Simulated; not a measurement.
All-electron atom: the rutherfordium ion Rf72+ in [Ar] 3d10 4s2 4p2. All-electron calculation, Dirac Kohn-Sham, BLYP, spin-unpolarised, spherical densities, finite nucleus; open shells fill j = l - 1/2 first; Fermi nuclear charge, rms radius 5.95 fm (estimated from 0.836 A^(1/3) + 0.57 fm). Program: a radial shooting solver on a logarithmic mesh with Libxc functionals.

Unscreened Slater integrals over Kohn-Sham orbitals (cm^-1). Large and small components are both included. Empty in this configuration: 4p3/2.

| integral | value |
|---|---|
| F0(4p1/2,4p1/2) | 851710 |
| F0(4p1/2,4s1/2) | 839380 |
| G1(4p1/2,4s1/2) | 545160 |
| F0(4p1/2,3d5/2) | 1050000 |
| G3(4p1/2,3d5/2) | 112740 |
| F0(4p1/2,3d3/2) | 1062000 |
| G1(4p1/2,3d3/2) | 110240 |
| F0(4p1/2,4p3/2) | 798750 |
| G2(4p1/2,4p3/2) | 366610 |
| F0(4s1/2,4s1/2) | 828720 |
| F0(4s1/2,3d5/2) | 1024400 |
| G2(4s1/2,3d5/2) | 106460 |
| F0(4s1/2,3d3/2) | 1035000 |
| G2(4s1/2,3d3/2) | 103140 |
| F0(4s1/2,4p3/2) | 789770 |
| G1(4s1/2,4p3/2) | 500300 |
| F0(3d5/2,3d5/2) | 1690100 |
| F2(3d5/2,3d5/2) | 871460 |
| F4(3d5/2,3d5/2) | 563190 |
| F0(3d5/2,3d3/2) | 1730500 |
| F2(3d5/2,3d3/2) | 882810 |
| G2(3d5/2,3d3/2) | 847330 |
| G4(3d5/2,3d3/2) | 547060 |
| F0(3d5/2,4p3/2) | 958050 |
| F2(3d5/2,4p3/2) | 286180 |
| G1(3d5/2,4p3/2) | 90484 |
| G3(3d5/2,4p3/2) | 93044 |
| F0(3d3/2,3d3/2) | 1775400 |
| F2(3d3/2,3d3/2) | 899320 |
| F0(3d3/2,4p3/2) | 967930 |
| F2(3d3/2,4p3/2) | 277840 |
| G1(3d3/2,4p3/2) | 90134 |
| G3(3d3/2,4p3/2) | 90090 |
| F0(4p3/2,4p3/2) | 758030 |
| F2(4p3/2,4p3/2) | 386900 |

Timing: the calculation behind this took 0.08 s (wall time) on one thread (processor not recorded).
